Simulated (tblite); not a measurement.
Computed values, GFN2-xTB/tblite, gas phase, harmonic and unscaled. This tight-binding method is rough: wavenumbers can miss measured ones by several per cent, in bad cases by 10 to 20. Modes of hydrogen on phosphorus and silicon can be 10 to 20 % off. One conformer each. Thermal functions are those of the rigid rotor and harmonic oscillator, without mixing of conformers.

Question: Order these by their zero-point energy, highest first (kcal/mol).
A. `C#C[C@@H](C)[C@@H]1SC[Si@H]1F`
B. `C[P@@H+](C1CC1)C(C)(C)C`
C. `C1C(P(C)(=C)C)CC1`
D. `CCCCP1CCC1`
E. `C(C)OC=C`
F. `C1[P@@H+](CC[C@H]([C@H]1C)C)C`

Answer: F (150.9), B (148.8), D (127.9), C (123.6), A (81.4), E (69.4).

| SMILES | atoms | mass (u) | symmetry number | modes under 300 cm⁻¹ | ZPE (kcal/mol) | S translation (cal/(mol K)) | S rotation | S vibration | S | Cp |
| --- | --- | --- | --- | --- | --- | --- | --- | --- | --- | --- |
| C[C@@H]1CC[P@@H+](C)C[C@@H]1C | 27 | 145.11 | 1 | 9 | 150.9 | 38.9 | 28.4 | 18.6 | 85.8 | 32.4 |
| C[P@@H+](C1CC1)C(C)(C)C | 27 | 145.11 | 1 | 12 | 148.8 | 38.9 | 28.5 | 25.9 | 93.2 | 36.4 |
| CCCCP1CCC1 | 23 | 130.09 | 1 | 9 | 127.9 | 38.5 | 28.0 | 20.3 | 86.9 | 27.9 |
| C=P(C)(C)C1CCC1 | 23 | 130.09 | 1 | 9 | 123.6 | 38.5 | 27.6 | 21.9 | 88.1 | 31.2 |
| C#C[C@@H](C)[C@@H]1SC[Si@H]1F | 18 | 160.02 | 1 | 9 | 81.4 | 39.2 | 29.0 | 23.3 | 91.4 | 32.2 |
| C=COCC | 13 | 72.06 | 1 | 4 | 69.4 | 36.8 | 24.2 | 7.7 | 68.7 | 17.7 |

Entropies and Cp are for 200 K and 1 bar.

Run times: 3 of the runs behind this (GFN2-xTB harmonic vibrations; inputs of 18 to 23 atoms) needed 0.79 to 1.6 s of wall time each, on one thread of Arm Neoverse N1 or Intel Xeon 6975P-C. The hosts were shared with other jobs, which can slow a run.
